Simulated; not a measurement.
A short molecular-dynamics run on `C=[CH][Ge]([F])([F])[CH]=C`.

```yaml
crystal:
  periodic: [false, false, false]
  atoms:
    - {symbol: C, position_ang: [0.170342, -2.035816, -0.295039]}
    - {symbol: C, position_ang: [0.834109, -1.313271, 0.599617]}
    - {symbol: Ge, position_ang: [0.252010, 0.436492, 1.133947]}
    - {symbol: F, position_ang: [-0.707308, 0.338310, 2.573516]}
    - {symbol: F, position_ang: [1.650768, 1.303800, 1.675776]}
    - {symbol: C, position_ang: [-0.730973, 1.484344, -0.139552]}
    - {symbol: C, position_ang: [-0.552706, 1.354078, -1.448871]}
    - {symbol: H, position_ang: [-0.734575, -1.674616, -0.775246]}
    - {symbol: H, position_ang: [0.500519, -3.029633, -0.583507]}
    - {symbol: H, position_ang: [1.734256, -1.708956, 1.061416]}
    - {symbol: H, position_ang: [-1.446214, 2.206004, 0.244807]}
    - {symbol: H, position_ang: [0.155211, 0.645677, -1.869536]}
    - {symbol: H, position_ang: [-1.105038, 1.958788, -2.162426]}
basis:
  gaussian: {orbitals: def2-SVP}
hamiltonian: {xc: {name: PBE}, dispersion: d4}
md: {timestep: 0.5 fs, n_steps: 30, ensemble: nvt_langevin, temperature: 700, initial_velocities: maxwell_boltzmann, friction: 0.01, seed: 515}
```

```sh
$ dft run in.yaml --threads 8 --pin off --events-out ev --progress --plain --max-ram 20889MiB
```

| step | time (fs) | potential energy (eV) | kinetic (eV) | T (K) | conserved (eV) |
| --- | --- | --- | --- | --- | --- |
| 0 | 0.0 | -66164.9232 | 1.0858 | 646 | – |
| 1 | 0.5 | -66164.8686 | 1.0220 | 608 | – |
| 2 | 1.0 | -66164.7872 | 0.9392 | 559 | – |
| 3 | 1.5 | -66164.7040 | 0.8418 | 501 | – |
| 4 | 2.0 | -66164.6414 | 0.7774 | 463 | – |
| 5 | 2.5 | -66164.6067 | 0.7187 | 428 | – |
| 6 | 3.0 | -66164.5989 | 0.7081 | 421 | – |
| 7 | 3.5 | -66164.5999 | 0.6875 | 409 | – |
| 8 | 4.0 | -66164.5909 | 0.7034 | 419 | – |
| 9 | 4.5 | -66164.5620 | 0.6757 | 402 | – |
| 10 | 5.0 | -66164.5155 | 0.6284 | 374 | – |
| 11 | 5.5 | -66164.4606 | 0.5641 | 336 | – |
| 12 | 6.0 | -66164.4085 | 0.4971 | 296 | – |
| 13 | 6.5 | -66164.3706 | 0.5130 | 305 | – |
| 14 | 7.0 | -66164.3530 | 0.4907 | 292 | – |
| 15 | 7.5 | -66164.3577 | 0.4368 | 260 | – |
| 16 | 8.0 | -66164.3825 | 0.4505 | 268 | – |
| 17 | 8.5 | -66164.4201 | 0.4812 | 286 | – |
| 18 | 9.0 | -66164.4591 | 0.5046 | 300 | – |
| 19 | 9.5 | -66164.4919 | 0.5820 | 346 | – |
| 20 | 10.0 | -66164.5099 | 0.6182 | 368 | – |
| 21 | 10.5 | -66164.5064 | 0.5761 | 343 | – |
| 22 | 11.0 | -66164.4834 | 0.5396 | 321 | – |
| 23 | 11.5 | -66164.4476 | 0.5196 | 309 | – |
| 24 | 12.0 | -66164.4095 | 0.4863 | 289 | – |
| 25 | 12.5 | -66164.3856 | 0.4753 | 283 | – |
| 26 | 13.0 | -66164.3918 | 0.5122 | 305 | – |
| 27 | 13.5 | -66164.4265 | 0.5505 | 328 | – |
| 28 | 14.0 | -66164.4774 | 0.6082 | 362 | – |
| 29 | 14.5 | -66164.5316 | 0.7081 | 421 | – |
| 30 | 15.0 | -66164.5735 | 0.7480 | 445 | – |

Velocities are drawn at the set temperature; a run this short doesn't reach equilibrium.

Frames (Å, forces in eV/Å):

```xyz
13
time=0.0 fs
C     0.170   -2.036   -0.295   -0.247   -0.275   -0.345
C     0.834   -1.313    0.600    0.123    0.561    0.389
Ge    0.252    0.436    1.134   -0.101   -0.177   -0.455
F    -0.707    0.338    2.574   -0.414   -0.052    0.604
F     1.651    1.304    1.676    0.596    0.370    0.217
C    -0.731    1.484   -0.140    0.110   -0.152    0.668
C    -0.553    1.354   -1.449    0.061   -0.052   -0.499
H    -0.735   -1.675   -0.775   -0.514    0.198   -0.278
H     0.501   -3.030   -0.584    0.176   -0.572   -0.175
H     1.734   -1.709    1.061    0.517   -0.186    0.284
H    -1.446    2.206    0.245   -0.398    0.396    0.260
H     0.155    0.646   -1.870    0.399   -0.401   -0.248
H    -1.105    1.959   -2.162   -0.308    0.340   -0.422
13
time=1.0 fs
C     0.180   -2.031   -0.284    0.286   -1.472   -1.034
C     0.841   -1.320    0.594   -0.616    1.812    0.691
Ge    0.251    0.438    1.134   -0.183   -0.417   -0.598
F    -0.708    0.334    2.572   -0.427   -0.056    0.659
F     1.647    1.304    1.671    0.720    0.455    0.274
C    -0.739    1.487   -0.133    0.165   -0.105    0.367
C    -0.554    1.345   -1.446   -0.650    0.782   -0.350
H    -0.668   -1.664   -0.795   -1.557    0.643   -0.758
H     0.516   -3.015   -0.627    0.122   -0.375    0.086
H     1.697   -1.702    1.065    1.767   -0.736    0.940
H    -1.431    2.231    0.263   -0.341    0.285    0.137
H     0.141    0.649   -1.863    0.851   -0.927   -0.417
H    -1.083    1.958   -2.192   -0.138    0.111    0.003
13
time=2.0 fs
C     0.189   -2.028   -0.274    0.392   -2.321   -1.794
C     0.849   -1.325    0.591   -0.715    2.587    1.163
Ge    0.251    0.439    1.135   -0.222   -0.609   -0.727
F    -0.708    0.330    2.569   -0.451   -0.061    0.732
F     1.643    1.305    1.665    0.820    0.529    0.323
C    -0.746    1.490   -0.127    0.140    0.049    0.155
C    -0.555    1.336   -1.443   -1.026    1.301   -0.412
H    -0.614   -1.650   -0.824   -2.051    0.912   -0.996
H     0.529   -3.002   -0.666    0.081   -0.241    0.349
H     1.679   -1.702    1.082    2.243   -0.963    1.241
H    -1.414    2.259    0.285   -0.201    0.061   -0.051
H     0.135    0.642   -1.860    0.956   -1.107   -0.404
H    -1.065    1.960   -2.218    0.034   -0.136    0.422
13
time=3.0 fs
C     0.198   -2.027   -0.266   -0.264   -2.561   -2.938
C     0.856   -1.327    0.590   -0.095    2.807    1.916
Ge    0.249    0.440    1.136   -0.278   -0.751   -0.880
F    -0.709    0.326    2.566   -0.492   -0.070    0.827
F     1.639    1.304    1.660    0.934    0.613    0.377
C    -0.753    1.492   -0.121    0.034    0.287    0.100
C    -0.557    1.329   -1.440   -0.864    1.275   -0.615
H    -0.578   -1.629   -0.864   -1.660    0.761   -0.635
H     0.540   -2.988   -0.703    0.054   -0.173    0.588
H     1.681   -1.710    1.106    1.870   -0.807    1.052
H    -1.404    2.287    0.308    0.027   -0.265   -0.298
H     0.137    0.622   -1.860    0.627   -0.826   -0.159
H    -1.045    1.964   -2.235    0.108   -0.289    0.665
13
time=4.0 fs
C     0.205   -2.027   -0.259   -1.168   -2.440   -4.243
C     0.864   -1.328    0.589    0.993    2.605    2.886
Ge    0.249    0.440    1.136   -0.346   -0.845   -1.014
F    -0.709    0.322    2.564   -0.525   -0.080    0.906
F     1.636    1.305    1.655    1.045    0.694    0.430
C    -0.759    1.496   -0.116    0.003    0.447   -0.010
C    -0.560    1.325   -1.438   -0.299    0.752   -0.647
H    -0.561   -1.604   -0.907   -0.836    0.339    0.129
H     0.551   -2.975   -0.737    0.002   -0.093    0.806
H     1.700   -1.719    1.140    0.876   -0.369    0.415
H    -1.391    2.311    0.332    0.177   -0.519   -0.512
H     0.145    0.592   -1.862    0.040   -0.249    0.211
H    -1.023    1.960   -2.243    0.038   -0.241    0.642
13
time=5.0 fs
C     0.211   -2.027   -0.255   -1.779   -2.001   -5.181
C     0.873   -1.325    0.589    1.776    2.171    3.526
Ge    0.248    0.441    1.137   -0.429   -0.910   -1.099
F    -0.710    0.318    2.564   -0.527   -0.088    0.944
F     1.633    1.306    1.649    1.133    0.764    0.476
C    -0.765    1.500   -0.110    0.055    0.524   -0.222
C    -0.561    1.322   -1.438    0.244    0.157   -0.416
H    -0.552   -1.574   -0.952   -0.051   -0.146    0.924
H     0.562   -2.965   -0.762   -0.066   -0.035    0.963
H     1.725   -1.731    1.176   -0.055    0.052   -0.234
H    -1.378    2.335    0.350    0.261   -0.697   -0.662
H     0.151    0.560   -1.863   -0.449    0.275    0.523
H    -0.999    1.955   -2.246   -0.113   -0.065    0.457
13
time=6.0 fs
C     0.215   -2.031   -0.253   -1.834   -1.326   -5.435
C     0.884   -1.322    0.591    1.990    1.564    3.594
Ge    0.247    0.442    1.138   -0.474   -0.955   -1.102
F    -0.712    0.314    2.564   -0.499   -0.091    0.936
F     1.631    1.308    1.644    1.168    0.804    0.504
C    -0.770    1.504   -0.103    0.227    0.422   -0.624
C    -0.562    1.320   -1.437    0.563   -0.195    0.020
H    -0.542   -1.550   -0.994    0.436   -0.504    1.507
H     0.573   -2.958   -0.778   -0.111   -0.046    1.037
H     1.748   -1.741    1.207   -0.699    0.351   -0.704
H    -1.359    2.352    0.363    0.204   -0.690   -0.695
H     0.153    0.536   -1.860   -0.734    0.588    0.685
H    -0.975    1.954   -2.246   -0.236    0.078    0.278
13
time=7.0 fs
C     0.217   -2.036   -0.255   -1.372   -0.517   -4.995
C     0.897   -1.319    0.596    1.704    0.842    3.194
Ge    0.246    0.442    1.139   -0.487   -0.986   -1.072
F    -0.714    0.309    2.565   -0.472   -0.093    0.921
F     1.630    1.310    1.639    1.180    0.833    0.523
C    -0.773    1.509   -0.096    0.455    0.184   -1.119
C    -0.564    1.318   -1.437    0.623   -0.211    0.470
H    -0.527   -1.533   -1.021    0.601   -0.683    1.770
H     0.585   -2.953   -0.786   -0.134   -0.136    1.026
H     1.765   -1.750    1.236   -1.067    0.536   -1.008
H    -1.337    2.365    0.363    0.027   -0.499   -0.577
H     0.149    0.520   -1.841   -0.795    0.649    0.629
H    -0.955    1.961   -2.248   -0.264    0.081    0.238
13
time=8.0 fs
C     0.218   -2.041   -0.260   -0.698    0.459   -4.021
C     0.911   -1.315    0.604    0.966    0.213    2.402
Ge    0.245    0.443    1.140   -0.483   -1.005   -1.018
F    -0.717    0.305    2.566   -0.439   -0.089    0.893
F     1.629    1.313    1.636    1.169    0.850    0.533
C    -0.776    1.513   -0.090    0.718   -0.177   -1.613
C    -0.567    1.315   -1.437    0.494   -0.018    0.966
H    -0.508   -1.520   -1.029    0.554   -0.745    1.762
H     0.596   -2.945   -0.784   -0.085   -0.408    0.866
H     1.769   -1.750    1.254   -1.053    0.531   -1.039
H    -1.318    2.371    0.355   -0.214   -0.163   -0.361
H     0.138    0.514   -1.817   -0.650    0.480    0.436
H    -0.940    1.968   -2.247   -0.279    0.070    0.193
13
time=9.0 fs
C     0.220   -2.045   -0.267    0.094    1.340   -2.717
C     0.926   -1.312    0.612   -0.026   -0.251    1.380
Ge    0.243    0.442    1.140   -0.455   -0.986   -0.912
F    -0.721    0.300    2.567   -0.385   -0.081    0.827
F     1.628    1.318    1.632    1.121    0.840    0.533
C    -0.776    1.517   -0.086    0.966   -0.610   -2.039
C    -0.569    1.312   -1.437    0.186    0.393    1.514
H    -0.484   -1.515   -1.021    0.299   -0.663    1.485
H     0.607   -2.941   -0.770    0.005   -0.750    0.616
H     1.763   -1.744    1.258   -0.729    0.375   -0.811
H    -1.303    2.371    0.345   -0.474    0.250   -0.120
H     0.122    0.516   -1.791   -0.291    0.056    0.143
H    -0.929    1.974   -2.241   -0.311    0.088    0.100
13
time=10.0 fs
C     0.223   -2.049   -0.277    1.172    1.785   -1.207
C     0.940   -1.309    0.621   -1.272   -0.513    0.150
Ge    0.242    0.441    1.140   -0.417   -0.948   -0.786
F    -0.726    0.296    2.569   -0.323   -0.072    0.748
F     1.628    1.323    1.628    1.051    0.815    0.526
C    -0.776    1.520   -0.084    1.125   -0.958   -2.231
C    -0.572    1.308   -1.435   -0.239    0.955    1.951
H    -0.454   -1.515   -1.002   -0.232   -0.368    0.879
H     0.619   -2.945   -0.754    0.026   -0.906    0.440
H     1.748   -1.737    1.255   -0.093    0.059   -0.327
H    -1.292    2.371    0.335   -0.665    0.582    0.076
H     0.103    0.522   -1.764    0.196   -0.521   -0.206
H    -0.924    1.982   -2.228   -0.330    0.092   -0.013
13
time=11.0 fs
C     0.226   -2.051   -0.287    2.386    1.788    0.387
C     0.953   -1.307    0.631   -2.520   -0.547   -1.070
Ge    0.241    0.440    1.140   -0.380   -0.895   -0.651
F    -0.731    0.292    2.570   -0.260   -0.061    0.665
F     1.627    1.329    1.623    0.973    0.782    0.514
C    -0.776    1.523   -0.083    1.026   -0.913   -2.061
C    -0.576    1.303   -1.431   -0.671    1.543    2.142
H    -0.425   -1.517   -0.973   -0.974    0.116    0.015
H     0.636   -2.952   -0.737   -0.008   -0.947    0.299
H     1.734   -1.728    1.249    0.680   -0.345    0.282
H    -1.292    2.378    0.333   -0.591    0.506    0.057
H     0.083    0.523   -1.740    0.645   -1.051   -0.514
H    -0.923    1.991   -2.215   -0.306    0.026   -0.065
13
time=12.0 fs
C     0.233   -2.054   -0.294    3.484    1.448    1.673
C     0.962   -1.305    0.641   -3.540   -0.477   -2.098
Ge    0.240    0.439    1.139   -0.332   -0.820   -0.504
F    -0.735    0.289    2.571   -0.197   -0.047    0.579
F     1.627    1.336    1.618    0.876    0.731    0.493
C    -0.775    1.524   -0.084    0.750   -0.603   -1.671
C    -0.581    1.300   -1.427   -0.740    1.655    2.156
H    -0.401   -1.516   -0.945   -1.679    0.594   -0.800
H     0.655   -2.964   -0.719   -0.131   -0.775    0.245
H     1.725   -1.720    1.243    1.405   -0.731    0.869
H    -1.299    2.389    0.331   -0.372    0.203   -0.058
H     0.069    0.516   -1.722    0.793   -1.216   -0.674
H    -0.925    1.998   -2.199   -0.317    0.038   -0.211
13
time=13.0 fs
C     0.243   -2.055   -0.297    4.173    0.968    2.292
C     0.970   -1.304    0.649   -3.943   -0.503   -2.576
Ge    0.239    0.437    1.139   -0.257   -0.718   -0.331
F    -0.739    0.285    2.574   -0.124   -0.030    0.473
F     1.628    1.343    1.612    0.742    0.650    0.458
C    -0.772    1.524   -0.086    0.347   -0.102   -1.057
C    -0.587    1.299   -1.422   -0.488    1.400    1.635
H    -0.387   -1.513   -0.927   -2.015    0.797   -1.228
H     0.678   -2.985   -0.701   -0.361   -0.349    0.292
H     1.726   -1.713    1.247    1.670   -0.872    1.092
H    -1.308    2.403    0.329   -0.066   -0.232   -0.222
H     0.060    0.500   -1.711    0.581   -0.931   -0.652
H    -0.931    2.006   -2.189   -0.259   -0.079   -0.176
13
time=14.0 fs
C     0.256   -2.056   -0.299    4.032    0.709    1.987
C     0.974   -1.304    0.654   -3.573   -0.664   -2.373
Ge    0.237    0.436    1.138   -0.176   -0.620   -0.197
F    -0.744    0.282    2.576   -0.055   -0.013    0.374
F     1.629    1.350    1.606    0.605    0.560    0.424
C    -0.769    1.523   -0.091   -0.068    0.413   -0.236
C    -0.594    1.300   -1.414   -0.054    0.911    0.549
H    -0.391   -1.502   -0.922   -1.643    0.425   -0.964
H     0.694   -3.015   -0.683   -0.632    0.263    0.392
H     1.739   -1.709    1.262    1.329   -0.701    0.836
H    -1.319    2.415    0.324    0.224   -0.625   -0.361
H     0.053    0.473   -1.707    0.127   -0.305   -0.497
H    -0.942    2.015   -2.189   -0.118   -0.352    0.067
13
time=15.0 fs
C     0.272   -2.056   -0.300    3.091    0.947    1.206
C     0.975   -1.306    0.656   -2.696   -0.855   -1.723
Ge    0.235    0.435    1.138   -0.110   -0.570   -0.116
F    -0.747    0.278    2.578   -0.001    0.003    0.298
F     1.629    1.359    1.598    0.499    0.486    0.401
C    -0.766    1.523   -0.096   -0.402    0.799    0.685
C    -0.601    1.302   -1.404    0.519    0.160   -0.799
H    -0.413   -1.488   -0.927   -0.740   -0.336   -0.235
H     0.702   -3.041   -0.660   -0.752    0.630    0.375
H     1.762   -1.708    1.282    0.602   -0.343    0.271
H    -1.328    2.422    0.316    0.415   -0.840   -0.412
H     0.045    0.442   -1.713   -0.383    0.444   -0.237
H    -0.948    2.018   -2.192   -0.040   -0.525    0.285
```

Run time 52 s (8 threads of an AMD EPYC on a shared host); peak host memory 0.25 GiB.
